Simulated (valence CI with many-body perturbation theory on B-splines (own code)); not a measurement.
Values are calculated unless marked as measured or tabulated.
Hyperfine factors and g values of Rn LXIV

Method: configuration interaction combined with many-body perturbation theory (CI+MBPT): five valence electrons over a frozen Dirac-Fock core [Ar], a basis of 7 s, 7 p, 8 d, 6 f, 4 g, 1 h functions for each j, with the one-electron correlation potential Σ1 (screened to all orders), the two-electron term Σ2, the three-electron term Σ3, Breit, model QED; selected single and double excitations, second order for the rest (own B-spline code, finite nucleus).

No measured spectrum was set against this ion. As an estimate, large intervals hold to a few tenths of a per cent, small ones and those within an open d or f shell to about a per cent. The list stops below the first excitations out of the core. Only levels of the ground parity were solved; by the run's estimate the other parity begins above the list, which can be wrong where configurations are misplaced.

A/g_I is the dipole constant over the nuclear g factor μ/I (μ in nuclear magnetons, uniformly magnetised nucleus), B/Q the quadrupole constant per barn. Both hold the static response of the core; the bare values leave it out. Large factors of s and p1/2 electrons are usually good to 5 to 10 %; those of open d and f shells near neutrality can be off by tens of per cent, and small factors of p3/2, d and f electrons come from cancelling terms and can be off by a factor of two or in sign, in half-filled shells by more. B is blank for J = 1/2, where it vanishes, and for nearly pure S terms. Energies count from the lowest level.

Levels are named by their leading jj configuration (3d3/2^4 stands for four electrons in 3d with j = 3/2), which in mixed levels can hold well under half, so a name can repeat and another be missing. Letters in brackets count levels of one name in rising energy.

| Level | E (eV) | g | A/g_I (MHz) | A/g_I bare | B/Q (MHz/b) | B/Q bare |
| --- | --- | --- | --- | --- | --- | --- |
| (3d3/2^4 3d5/2) J=5/2 | 0.00 | 1.230 | 64400 | 65900 | 129000 | 129000 |
| (3d3/2^3 3d5/2^2) J=5/2 [a] | 129.89 | 1.313 | 37400 | 39200 | 42900 | 42900 |
| (3d3/2^3 3d5/2^2) J=7/2 [a] | 143.05 | 1.157 | 74100 | 75200 | 135000 | 136000 |
| (3d3/2^3 3d5/2^2) J=11/2 | 143.79 | 1.085 | 97300 | 98000 | -10500 | -11000 |
| (3d3/2^3 3d5/2^2) J=3/2 [a] | 146.03 | 1.113 | 97900 | 98800 | 111000 | 112000 |
| (3d3/2^3 3d5/2^2) J=9/2 | 151.52 | 1.121 | 86200 | 87200 | 140000 | 140000 |
| (3d3/2^3 3d5/2^2) J=5/2 [b] | 156.85 | 1.117 | 88700 | 89700 | -13500 | -13500 |
| (3d3/2^3 3d5/2^2) J=7/2 [b] | 161.78 | 1.057 | 106000 | 107000 | -152000 | -153000 |
| (3d3/2^3 3d5/2^2) J=1/2 | 163.18 | 1.723 | -52100 | -48300 |  |  |
| (3d3/2^3 3d5/2^2) J=3/2 [b] | 185.33 | 0.803 | 169000 | 168000 | -153000 | -154000 |
| (3d3/2^2 3d5/2^3) J=5/2 [a] | 271.51 | 1.326 | 25000 | 26900 | 5190 | 5230 |
| (3d3/2^2 3d5/2^3) J=11/2 | 281.87 | 1.086 | 94200 | 95000 | 1390 | 1410 |
| (3d3/2^2 3d5/2^3) J=7/2 [a] | 282.28 | 1.203 | 62400 | 63800 | -3440 | -3470 |
| (3d3/2^2 3d5/2^3) J=9/2 [a] | 284.59 | 1.135 | 81100 | 82100 | -8630 | -8690 |
| (3d3/2^2 3d5/2^3) J=13/2 | 287.31 | 1.060 | 102000 | 103000 | -72.0 | -59.9 |
| (3d3/2^2 3d5/2^3) J=1/2 | 292.06 | 0.405 | 284000 | 281000 |  |  |
| (3d3/2^2 3d5/2^3) J=3/2 [a] | 293.29 | 1.150 | 78500 | 79500 | 1770 | 1750 |
| (3d3/2^2 3d5/2^3) J=5/2 [b] | 294.02 | 1.017 | 113000 | 114000 | -7920 | -7940 |
| (3d3/2^2 3d5/2^3) J=9/2 [b] | 300.07 | 1.090 | 93600 | 94400 | 2120 | 2140 |
| (3d3/2^2 3d5/2^3) J=7/2 [b] | 302.93 | 0.974 | 126000 | 126000 | -2180 | -2200 |
| (3d3/2^2 3d5/2^3) J=3/2 [b] | 305.88 | 0.856 | 157000 | 156000 | 8000 | 8110 |

Cost: the calculation behind this took 1.8 min of wall time on one thread of Intel Xeon 6975P-C (Granite Rapids). The host was shared with other jobs, which can slow a run.
